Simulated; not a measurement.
Reaction (formal hydrolysis of a C–N bond): `NC(F)O[SiH2]F` + H₂O → `OC(F)O[SiH2]F` + NH₃

Gas-phase electronic energies from the program, PBE0-D4/def2-TZVP geometries. CCSD(T)/CBS is the MP2 limit (def2-TZVPP, def2-QZVPP) plus CCSD(T) − MP2 in def2-TZVPP, frozen cores. This one scheme is used for every species. Each species was taken in one conformer, which may not be the lowest.

```
        species  SCS-MP2/def2-QZVPP energy (Eh)
`NC(F)O[SiH2]F`                      -659.54827
            H₂O                       -76.34808
`OC(F)O[SiH2]F`                      -679.41643
            NH₃                       -56.47914
```

Task: Work out ΔE.

Result: ΔE = (-679.41643) + (-56.47914) − (-659.54827) − (-76.34808) = 0.00078 Eh = +0.5 kcal/mol. CCSD(T)/CBS gives +0.6 kcal/mol.

Largest T1 diagnostic among the species: 0.012.

In def2-TZVPP, CCSD(T) changes the Hartree–Fock value by +1.6 kcal/mol (the triples alone add +0.1 kcal/mol) and MP2 changes it by +2.3 kcal/mol.

Wall-clock times of runs on species here: CCSD(T)/def2-TZVPP single point (4 runs), 0.3 s to 6.3 min each. They ran on 2 to 4 threads of various AMD EPYC, Arm Neoverse and Intel Xeon processors (where recorded). Some shared hosts; development build.
